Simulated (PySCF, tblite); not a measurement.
Isomers of C8H10FP, one GFN2-xTB conformer each. Single-point energies are computed at PBE0/pcSseg-1 (PySCF, gas phase, no added dispersion term), electronic only.

Problem. Rank them by PBE0/pcSseg-1 energy, lowest first (kJ/mol).
A. `[CH3:1][CH:2]([CH3:3])[c:4]1[cH:5][cH:6][cH:7][c:8]([F:9])[p:10]1` with C1–C2–C4–C5 -118°
B. `[CH3:1][P:2]([CH3:3])[c:4]1[cH:5][cH:6][cH:7][cH:8][c:9]1[F:10]` with C1–P2–C4–C5 15°
C. `[CH3:1][P:2]([CH3:3])[c:4]1[cH:5][cH:6][c:7]([F:8])[cH:9][cH:10]1` with C1–P2–C4–C5 -130°
D. `[CH:1]#[C:2][CH2:3][P:4]1[CH2:5][C:6]([CH3:7])=[C:8]([F:9])[CH2:10]1` with C2–C3–P4–C5 -70°, C3–P4–C5–C6 -79°, P4–C5–C6–C7 167°, C6–C8–C10–P4 14°, C3–P4–C10–C8 80°
E. `[F:1][CH:2]1[CH:3]=[CH:4][P:5]([CH:6]2[CH2:7][CH2:8]2)[CH:9]=[CH:10]1` with C4–P5–C6–C7 -97°, F1–C2–C3–C4 163°, C3–C4–P5–C6 -135°, P5–C6–C7–C8 -108°, C4–P5–C9–C10 36°
F. `[CH3:1][CH2:2][PH:3][c:4]1[cH:5][cH:6][c:7]([F:8])[cH:9][cH:10]1` with C1–C2–P3–C4 -168°, C2–P3–C4–C5 104°
G. `[CH2:1]=[P@:2]1([C:3]#[C:4][CH3:5])[CH2:6][CH:7]=[C:8]([F:9])[CH2:10]1` with C1–P2–C6–C7 -112°, P2–C6–C7–C8 -20°, C7–C8–C10–P2 20°, C1–P2–C10–C8 94°
H. `[CH:1]#[C:2][CH2:3][P:4]1[CH2:5][CH2:6][C:7]([F:8])=[C:9]1[CH3:10]` with C2–C3–P4–C5 49°
I. `[CH3:1][CH2:2][PH:3][c:4]1[cH:5][cH:6][cH:7][c:8]([F:9])[cH:10]1` with C1–C2–P3–C4 -52°, C2–P3–C4–C5 -72°

Solution. B (0.0), C (2.4), I (22.6), F (26.1), A (42.4), E (200.4), D (224.2), H (226.7), G (379.0).

As drawn, the lowest has an aromatic ring, which the highest lacks; the highest has a C≡C bond and a C=C bond outside aromatic rings, which the lowest lacks. Neighbours about 10 kJ/mol apart or less (CP(C)c1ccccc1F and CP(C)c1ccc(F)cc1; CCPc1cccc(F)c1 and CCPc1ccc(F)cc1; C#CCP1CC(C)=C(F)C1 and C#CCP1CCC(F)=C1C) can change places with a better method, another conformer or zero-point energy. GFN2-xTB itself gives, in the same order: 0.0, 4.2, 2.8, 7.2, 13.7, 161.5, 171.6, 175.9, 324.7. Both levels put the same isomer lowest; measured from each level's own lowest isomer, the values differ by up to 54.3 kJ/mol (C=[P@]1(C#CC)CC=C(F)C1: 324.7 against 379.0).

Problem. Which frontier levels, dipoles and rotational constants go with these structures?

Solution. 
| SMILES | HOMO (eV, PBE0/pcSseg-1) | LUMO (eV) | dipole (D) | A, B, C (MHz) |
| --- | --- | --- | --- | --- |
| CP(C)c1ccccc1F | -6.46 | -0.61 | 2.17 | 1903, 929.5, 682.4 |
| CP(C)c1ccc(F)cc1 | -6.78 | -0.69 | 1.54 | 2851, 593.3, 563.0 |
| CCPc1cccc(F)c1 | -6.72 | -0.72 | 1.84 | 1987, 684.7, 632.6 |
| CCPc1ccc(F)cc1 | -6.66 | -0.62 | 1.61 | 3270, 510.0, 489.6 |
| CC(C)c1cccc(F)p1 | -7.08 | -1.65 | 2.83 | 2070, 806.4, 662.0 |
| FC1C=CP(C2CC2)C=C1 | -6.67 | -0.34 | 2.13 | 3388, 622.0, 561.3 |
| C#CCP1CC(C)=C(F)C1 | -6.88 | 0.38 | 0.69 | 1841, 772.8, 663.5 |
| C#CCP1CCC(F)=C1C | -6.45 | 0.15 | 1.08 | 1369, 1037, 981.0 |
| C=[P@]1(C#CC)CC=C(F)C1 | -5.53 | -0.27 | 3.36 | 2038, 621.6, 560.8 |

Problem. What happens when harmonic zero-point energies from GFN2-xTB frequencies are added?

Solution. 
```json
{"SMILES": "CP(C)c1ccccc1F", "ZPE (kJ/mol)": "405.1", "electronic (kJ/mol)": "0.0", "with ZPE (kJ/mol)": "0.0"}
{"SMILES": "CP(C)c1ccc(F)cc1", "ZPE (kJ/mol)": "403.7", "electronic (kJ/mol)": "2.4", "with ZPE (kJ/mol)": "1.0"}
{"SMILES": "CCPc1cccc(F)c1", "ZPE (kJ/mol)": "404.5", "electronic (kJ/mol)": "22.6", "with ZPE (kJ/mol)": "22.0"}
{"SMILES": "CCPc1ccc(F)cc1", "ZPE (kJ/mol)": "403.9", "electronic (kJ/mol)": "26.1", "with ZPE (kJ/mol)": "24.9"}
{"SMILES": "CC(C)c1cccc(F)p1", "ZPE (kJ/mol)": "412.6", "electronic (kJ/mol)": "42.4", "with ZPE (kJ/mol)": "49.9"}
{"SMILES": "FC1C=CP(C2CC2)C=C1", "ZPE (kJ/mol)": "406.3", "electronic (kJ/mol)": "200.4", "with ZPE (kJ/mol)": "201.7"}
{"SMILES": "C#CCP1CC(C)=C(F)C1", "ZPE (kJ/mol)": "399.5", "electronic (kJ/mol)": "224.2", "with ZPE (kJ/mol)": "218.6"}
{"SMILES": "C#CCP1CCC(F)=C1C", "ZPE (kJ/mol)": "401.0", "electronic (kJ/mol)": "226.7", "with ZPE (kJ/mol)": "222.6"}
{"SMILES": "C=[P@]1(C#CC)CC=C(F)C1", "ZPE (kJ/mol)": "391.1", "electronic (kJ/mol)": "379.0", "with ZPE (kJ/mol)": "365.0"}
```

The zero-point energies span 21.5 kJ/mol. The order is unchanged.

Wall time of the runs with 20 atoms in the input, where recorded: PBE0/pcSseg-1 NMR shielding in PySCF (9 runs), 38 s to 3.2 min each. They ran on one thread of Arm Neoverse V1 or Arm Neoverse V2 (where recorded). Each time covers all that its run computed. Some hosts were shared with other jobs.
